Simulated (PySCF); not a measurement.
Unknown compound

Molecular formula: C₇H₉NOSi. Simulated spectra:

$^{1}$H NMR (300 MHz, computed): δ 6.67 (d, 1H), 5.69 (d, 1H), 5.43 (t, 1H), 4.26 (m, 2H), 4.10 (m, 2H), 1.81 (m, 2H).

$^{13}$C{$^{1}$H} NMR (computed): δ 159.7 (C), 156.3 (CH), 123.7 (C), 116.5 (CH), 101.7 (CH), 57.1 (CH2), 7.3 (CH2).

- σ from GIAO-PBE0/pcSseg-1
- GFN2-xTB geometry
- code: PySCF
- averaged over atoms made equivalent by symmetry, fast rotation or ring inversion, single conformer, no solvent, non-relativistic

Shifts are taken against calculated references (same method and geometry level): $^{1}$H (31.72 ppm) and $^{13}$C (186.93 ppm) against TMS.

Task: Choose the structure that fits.
A. N#CCCOC1=C[SiH2]C=C1
B. C=C1C=C(C(=O)[SiH2]N)C1=C
C. N#C/C=C/C1=CC[SiH2]CO1
D. O=Cc1ccc(N[SiH3])cc1
E. C#C[C@@H]1C[SiH2]OC[C@H]1C#N

Result: C. 

Rings plus π bonds: 5 (1 ring in the answer). 7 carbon signals for 7 carbons: no two carbons are equivalent. Carbon types of the structure: 2 × C, 3 × CH, 2 × CH2, leaving 2 H on heteroatoms. δC 159.7: alkene carbon bearing oxygen; an sp2 carbon further deshielded by the attached heteroatom. δC 156.3, 101.7: alkene CH; the olefinic region. δC 123.7: nitrile carbon; C≡N carbons fall here, among the sp2 signals but without a proton. δC 116.5: β carbon of an enol-ether or enamine type C=C. δC 57.1: sp3 CH2 bonded to O and Si; pulled downfield by the heteroatom.

The others: C#C[C@@H]1C[SiH2]OC[C@H]1C#N would give 9 signals for carbon-bound and other non-exchanging H, not 6; O=Cc1ccc(N[SiH3])cc1 would give 5 carbon signals, not 7; C=C1C=C(C(=O)[SiH2]N)C1=C has carbons computed at 231.4, 158.6, 157.2, 155.4, 149.8, 114.0, 107.3, with a different DEPT pattern; N#CCCOC1=C[SiH2]C=C1 has carbons computed at 177.8, 154.9, 138.4, 120.6, 86.3, 67.4, 18.7.

Shifts are as computed. Against solution values, carbons near 30 ppm lie about +3 ppm off and those near 130 ppm about +5 ppm. Of 1211 compounds with measured shifts, 218 miss one by over three times the rms of a fit or turn the order of signals round; such compounds aren't used in these exercises. Multiplicities follow the n + 1 count of equivalent neighbours, as no J values were calculated; m marks all less simple cases, F and P coupling included.

Timing: 5 timed runs behind this (PBE0/pcSseg-1 NMR shielding; inputs of 19 atoms) needed 59 s to 2.7 min of wall time each (median 64 s), on one thread of Arm Neoverse V1 or Intel Xeon at 2.5 GHz (where recorded). Some hosts were shared with other jobs.
